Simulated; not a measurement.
Program: an electronic-structure code. Geometries: PBE0-D4/def2-TZVP. ΔE: electronic, gas phase. CCSD(T)/CBS adds triple-zeta CCSD(T) − MP2 to the extrapolated MP2 energy (def2 sets, frozen cores). This one scheme is used for every species. DFT in def2-TZVPP. B3LYP here is the variant with VWN-RPA as its local correlation; programs differ in this. Each species was taken in one conformer, which may not be the lowest.

`N[SiH](O)C=S` + CH₃OH → `CO[SiH](N)O` + `C=S`  (ligand exchange at the Si–C bond)

```tsv
level	ΔE (eV)
LDA (SPW92)	-1.07
PBE0-D4	-1.06
r2SCANh-D4	-1.15
BHLYP-D4	-1.21
CAM-B3LYP-D4	-1.20
B3LYP	-1.17
HF/def2-SVP	-1.20
HF/CBS(def2)	-1.33
```

Task: What does CCSD(T)/CBS give? (Estimate.)

Result: Computed: -1.14 eV. The listed levels differ from it by 0.07, 0.08, -0.01, -0.07, -0.06, -0.03, -0.06, -0.19 eV.

Largest T1 diagnostic among the species: 0.016.

From PBE to PBE0 (25 % exact exchange), in def2-TZVPP and without D4, ΔE moves by −0.05 eV. Leaving LDA and LC-ωPBE aside and taking each functional with its dispersion term where it has one, the values, not all of them listed here, spread over 0.21 eV, from BHLYP-D4 to revPBE-D4. LDA lies −0.05 eV from PBE without D4. In def2-TZVPP, CCSD(T) changes the Hartree–Fock value by +0.15 eV (the triples alone add +0.03 eV) and MP2 changes it by +0.16 eV.

CCSD(T)/CBS has its own doubt, a few kJ/mol and more with outer-core shells, so smaller differences from it don't rank the levels.

Wall times of runs on species here (4 to 12 atoms): revPBE-D4/def2-TZVPP single point (4 runs), 0.55 to 2.2 s each; CCSD(T)/def2-SVP single point (4 runs), 0.3 to 7 s each; B3LYP-D4/def2-TZVPP single point (4 runs), 0.85 to 5 s each; PBE0-D4/def2-TZVP vibrational analysis (4 runs), 12 s to 2.9 min each. They ran on 2 to 4 threads of Arm Neoverse V1 (where recorded). Some hosts were shared with other jobs. The program was a development build.
